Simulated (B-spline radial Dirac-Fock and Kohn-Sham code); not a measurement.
# Sg: scattering cross sections and density moments

System: atomic seaborgium in the configuration [Rn] 5f14 6d4 7s1 7p1 (not the ground configuration).

The computed values come from a B-spline atomic structure program: Dirac-Fock densities.

* Sum of ⟨r⟩: 61.94 bohr
* Sum of ⟨r²⟩: 102.1 bohr²
* Sum of ⟨1/r⟩: 1036.3 per bohr
* Langevin diamagnetic susceptibility: -80.9 × 10⁻⁶ cm³/mol
* Lamb shielding (α²/3)Σ⟨1/r⟩: 18390 ppm

Coherent scattering is the Thomson cross section weighted by f₀², without anomalous dispersion; incoherent scattering is Klein-Nishina weighted by S. The Lamb formula is the non-relativistic shielding expression. Electron correlation is left out.

```tsv
hν (keV)	coherent (b)	incoherent (b)	incoherent per electron (b)
1	7184	1.606	0.0151
5	4843	10.51	0.0992
10	2986	18.46	0.174
30	899.8	34.32	0.324
100	146.6	42.41	0.400
200	45.10	39.00	0.368
500	8.605	29.60	0.279
1000	2.328	22.05	0.208
```

Incoherent scattering overtakes coherent scattering between 200 and 500 keV.
